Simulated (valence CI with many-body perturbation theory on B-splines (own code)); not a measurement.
Results of a calculation; reference values are marked as such.
**Level structure of Hs43+**

Method: relativistic CI+MBPT: five valence electrons over a frozen Dirac-Fock core [Kr] 4d10 4f14, radial functions for each j: 11 s, 11 p, 10 d, 8 f, 5 g, 2 h, with the one-electron correlation potential Σ1 (screened to all orders), the two-electron term Σ2, the three-electron term Σ3, Breit, model QED; selected single and double excitations, second order for the rest, scaled by the run's own slope (own B-spline code, finite nucleus).

No measured spectrum was set against this ion. As an estimate, large intervals hold to a few tenths of a per cent, small ones and those within an open d or f shell to about a per cent. The list stops below the first excitations out of the core. The start configuration was taken from a lighter ion of the sequence.

Levels 1 to 9 of 9, with energies above the lowest level, (5s^2 5p1/2^2 5p3/2) J=3/2. "Leading %" is the weight of the configuration and term that name the level; weights of strongly mixed levels are sums over their largest components and can fall short. In the jj column 3d3/2^4 stands for four electrons in 3d with j = 3/2.

| No. | Configuration | Term | J | E (cm⁻¹) | Leading % | g | Leading jj |
| --- | --- | --- | --- | --- | --- | --- | --- |
| 1 | 5s2 5p3 | 2P° | 3/2 | 0 | 49 | 1.341 | 5s^2 5p1/2^2 5p3/2 (100 %) |
| 2 | 5s2 5p2 5d | 2D | 3/2 | 1261200 | 42 | 0.789 | 5s^2 5p1/2^2 5d3/2 (100 %) |
| 3 | 5s2 5p2 5d | 2D | 5/2 | 1596200 | 35 | 1.200 | 5s^2 5p1/2^2 5d5/2 (99 %) |
| 4 | 5s2 5p3 | 4S° | 3/2 | 1639900 | 55 | 1.463 | 5s^2 5p1/2 5p3/2^2 (100 %) |
| 5 | 5s2 5p3 | 2D° | 5/2 | 1673600 | 100 | 1.196 | 5s^2 5p1/2 5p3/2^2 (100 %) |
| 6 | 5s2 5p3 | 2P° | 1/2 | 1720000 | 99 | 0.659 | 5s^2 5p1/2 5p3/2^2 (99 %) |
| 7 | 5s 5p4 | 4P | 5/2 | 2474700 | 68 | 1.469 | 5s 5p1/2^2 5p3/2^2 (97 %) |
| 8 | 5s 5p4 | 2S | 1/2 | 2574600 | 63 | 2.036 | 5s 5p1/2^2 5p3/2^2 (96 %) |
| 9 | 5s 5p4 | 2P | 3/2 | 2581800 | 48 | 1.186 | 5s 5p1/2^2 5p3/2^2 (94 %) |

The ionisation energy to 5s2 5p2 3P_0 of the next ion comes out as 1710.4 eV. All 9 levels together are meant to be complete up to 2699300 cm⁻¹.

The run behind this needed 1.8 min of wall time on one thread of Arm Neoverse V2. The host was shared with other jobs, which can slow a run.
